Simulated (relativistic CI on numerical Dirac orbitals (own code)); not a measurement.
## At70+: q coefficients and field-shift factors

Computed by Dirac-Coulomb-Breit CI, separate exchange-only KLI orbitals for each configuration, derivatives by finite differences, unscaled Slater integrals, QED left out (own radial code, finite nucleus).

CI space (outside the closed core [Ne]): 3s2 3p3, 3s2 3p2 3d, 3s 3p4, 3s2 3p 3d2, 3p5, 3s 3p3 3d, 3p3 3d2, 3s 3p2 3d2. Levels of other configurations are missing.

With x = (α/α₀)² − 1 an excitation energy changes as ω = ω₀ + qx; K = 2q/ω₀ is the relative enhancement. Terms are leading LS components, so labels can repeat. The field-shift factor is F = δν/δ⟨r²⟩ for the transition from the lowest level.

Lowest level 3s2 3p3 2P°_3/2.

```
            Level  ω₀ (cm⁻¹)   q (cm⁻¹)      K  F (GHz/fm²)
3s2 3p2 3d 2D_3/2    2244218     164900  0.147         68.9
3s2 3p2 3d 2D_5/2    3624597  1.475e+06  0.814          100
  3s2 3p3 4S°_3/2    5486556  7.413e+06    2.7        -2160
  3s2 3p3 2D°_5/2    5597460  7.402e+06   2.64        -2170
  3s2 3p3 2P°_1/2    5748499   7.42e+06   2.58        -2160
    3s 3p4 4P_5/2    7320625   7.98e+06   2.18       -22100
    3s 3p4 2P_3/2    7571358  7.795e+06   2.06       -13000
    3s 3p4 2S_1/2    7618382  7.936e+06   2.08       -19000
3s2 3p2 3d 4F_5/2    7691971  7.554e+06   1.96        -2250
3s2 3p2 3d 4D_1/2    7727437  7.585e+06   1.96        -2830
3s2 3p2 3d 4D_3/2    7745481  7.636e+06   1.97        -5580
3s2 3p2 3d 2G_7/2    7810108  7.543e+06   1.93        -2060
3s2 3p2 3d 2D_5/2    8115735  7.636e+06   1.88        -2980
3s2 3p2 3d 2P_1/2    8238308   7.73e+06   1.88        -5670
3s2 3p2 3d 2D_3/2    8278513  7.811e+06   1.89        -9080
3s2 3p2 3d 4D_7/2    8934306  8.844e+06   1.98        -2010
3s2 3p2 3d 2G_9/2    9060175  8.836e+06   1.95        -2010
3s2 3p2 3d 2P_3/2    9069226  8.875e+06   1.96        -2280
3s2 3p2 3d 2F_5/2    9103019  8.874e+06   1.95        -2090
3s2 3p2 3d 2D_5/2    9279892   8.84e+06   1.91        -2490
3s2 3p2 3d 2F_7/2    9304415  8.863e+06   1.91        -2040
3s2 3p2 3d 2D_3/2    9388260  8.876e+06   1.89        -2090
3s2 3p2 3d 2P_1/2    9424389  8.866e+06   1.88        -2470
```

At this charge energies of transitions that change n are usually good to better than 1 %, and those within a shell (Δn = 0) to a few per cent.
